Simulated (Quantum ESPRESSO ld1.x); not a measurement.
Np29+, 64 electrons, occupied as [Kr] 4d10 4f14 5s2 5p2. Method: scalar-relativistic Kohn-Sham, relativistic LDA (MacDonald-Vosko exchange, VWN5 correlation), spin-unpolarised, spherical densities, point nucleus; computed with ld1.x of Quantum ESPRESSO 7.5.

Normalised radial functions P(r) = r R(r), r in bohr:

```
   r/bohr * 4s (the largest magnitude, 2.14, reaches the edge; | marks zero)
0.0007083                             |  *
0.0009372                             |   *
  0.00123                             |   *
 0.001615                             |    *
 0.002119                             |     *
 0.002804                             |      *
 0.003681                             |      *
 0.004831                             |      *
 0.006393                             |      *
 0.008391                             |     *
  0.01101                             |   *
  0.01446                             |*
  0.01913                         *   |
  0.02511                     *       |
  0.03296                  *          |
   0.0436                   *         |
  0.05723                         *   |
  0.07513                             |      *
  0.09861                             |              *
   0.1305                             |             *
   0.1713                             *
   0.2248          *                  |
   0.2974  *                          |
   0.3904        *                    |
   0.5124                   *         |
   0.6726                          *  |
   0.8899                             *
    1.168                             *
    1.533                             *
    2.029                             *
    2.663                             *
```

4s: eigenvalue -2215.8 eV, 3 radial nodes at r = 0.0152, 0.0635, 0.170 bohr, <r> = 0.313 bohr, 90 % of the charge inside 0.448 bohr.

Run time: the calculation behind this took 1.3 s on one thread (processor not recorded).
